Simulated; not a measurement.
Results of a calculation; reference values are marked as such.
Sg5+, 101 electrons, occupied as [Rn] 5f14 6d1. Code: a radial shooting solver on a logarithmic mesh with Libxc functionals. Model: scalar-relativistic Kohn-Sham, LDA (Slater exchange, Perdew-Zunger correlation), spin-polarised, spherical densities, finite nucleus; open shells are filled with parallel spins first (spin-orbit coupling, left out, can overturn this in heavy ions); Fermi nuclear charge, rms radius 5.97 fm (estimated from 0.836 A^(1/3) + 0.57 fm).

Radial electron density D(r) = 4 pi r^2 rho(r):

r (bohr),D(r) (e/bohr),spin D(r)
0.001181,57.80,-0.0000711
0.001614,78.44,-0.0000940
0.002187,102.0,-0.000118
0.002965,126.7,-0.000141
0.004018,148.3,-0.000160
0.005445,160.9,-0.000178
0.00738,159.8,-0.000213
0.01008,147.0,-0.000302
0.01366,138.3,-0.000410
0.01852,153.8,-0.000126
0.0251,193.5,0.00206
0.03401,218.0,0.00928
0.0461,194.3,0.0239
0.06297,173.2,0.0387
0.08535,206.5,0.0298
0.1157,200.4,-0.00228
0.1568,145.8,0.00990
0.2125,160.5,0.0627
0.2879,136.7,0.0184
0.3902,69.97,0.0340
0.5331,63.77,0.144
0.7225,49.50,-0.00871
0.9792,27.65,0.119
1.327,13.71,0.645
1.799,4.384,0.715
2.437,0.7368,0.308
3.33,0.05908,0.0455
4.513,0.002049,0.00196

D(r) has 5 maxima, at r = 0.00619, 0.0340, 0.0978, 0.232, 0.537 bohr, and minima at 0.0136, 0.0605, 0.168, 0.458 bohr, inside which lie 1.79, 10.63, 30.31, 63.16 electrons.

Run time: the calculation behind this took 0.42 s of wall time on one thread (processor not recorded).
